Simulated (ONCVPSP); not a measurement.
## Np (Z = 93), ONCV: configuration errors across variants

```
Element                 : neptunium (Np)
Generator               : ONCVPSP 4.0.1
Type                    : optimised norm-conserving Vanderbilt (ONCV)
Functional              : PBE
Relativity              : fully relativistic
Frozen core             : [Xe] 4f14 5d10
Valence charge          : 15
Reference configuration : 5f4 6s2 6p6 6d1.5 7s1.5
Partial waves           : 6s+7s: rc 2.65 bohr, ncon 4, nbas 7, qcut 5.6 1/bohr, 2 projectors; 6p: rc 2.00 bohr, ncon 3, nbas 6, qcut 3.9 1/bohr, 2 projectors, debl 2.4 Ha; 6d: rc 4.00 bohr, ncon 4, nbas 8, qcut 3.8 1/bohr, 2 projectors, debl 0.4 Ha; 5f: rc 1.90 bohr, ncon 4, nbas 9, qcut 7.3 1/bohr, 2 projectors, debl 1.9 Ha
Local potential         : polynomial inside 1.70 bohr (lpopt 5, dvloc0 2 Ha)
Core correction         : Teter function, fcfact 2, rcfact 1.45
```

Open shells are filled in proportion to 2j + 1.

All-electron excitation energies from the reference (eV): (1) 5f4 6s2 6p6 6d1 7s2 -1.033; (2) 5f4 6s2 6p6 6d1 7s1 5.793; (3) 5f4 6s2 6p6 6d1 7s0 18.049; (4) 5f4 6s2 6p6 6d2 7s0 7.440.

1 further variants failed, have other tests or too few solved ones, and are left out.

A true bound ghost makes a file unfit for plane-wave use even where its test errors are small: the radial tests pick states by their node count and pass the ghost by.

Errors AE − PS in meV (a dash: test not solved or not reliable):

| change | (1) | (2) | (3) | (4) | bound ghosts | GHOST(+) flags above zero |
| --- | --- | --- | --- | --- | --- | --- |
| base | -0.9 | +0.8 | -0.4 | -6.3 | d5/2 | s |
| s: qcut 3.6; p: qcut 2.5; d: qcut 2.5; f: qcut 4.8 | +3.0 | +6.3 | -1.9 | -9.4 | none | s, d5/2, d3/2 |
| s: qcut 4.1; p: qcut 2.8; d: qcut 2.8; f: qcut 5.3 | +1.5 | +4.1 | -1.5 | -7.7 | none | s, d3/2 |
| s: qcut 4.7; p: qcut 3.3; d: qcut 3.2; f: qcut 6.2 | +0.2 | +2.3 | -1.0 | -6.7 | none | s |
| s: qcut 5.2; p: qcut 3.6; d: qcut 3.5; f: qcut 6.8 | -0.5 | +1.4 | -0.6 | -6.4 | none | s |
| s: qcut 5.7; p: qcut 4; d: qcut 3.9; f: qcut 7.4 | -1.0 | +0.7 | -0.3 | -6.3 | none | s |
| s: qcut 6.6; p: qcut 4.6; d: qcut 4.5; f: qcut 8.7 | -1.5 | +0.1 | +0.1 | -5.9 | none | s |
| s: qcut 7.2; p: qcut 5; d: qcut 4.9; f: qcut 9.4 | -1.5 | -0.1 | +0.2 | -5.3 | none | s |
| s: qcut 7.5; p: qcut 5.2; d: qcut 5.1; f: qcut 9.8 | -1.3 | 0.0 | +0.1 | -4.8 | none | s, p3/2 |

(1) Give the same row for: s: qcut 6.1; p: qcut 4.2; d: qcut 4.1; f: qcut 8.

Answers

(1) -1.1, +0.5, -0.2, -6.4; bound ghosts: d3/2; GHOST(+) flags above zero: s.

Run times: 9 timed runs behind this took 9.6 to 10 s of wall time each (median 9.7 s), on one thread (processor not recorded).
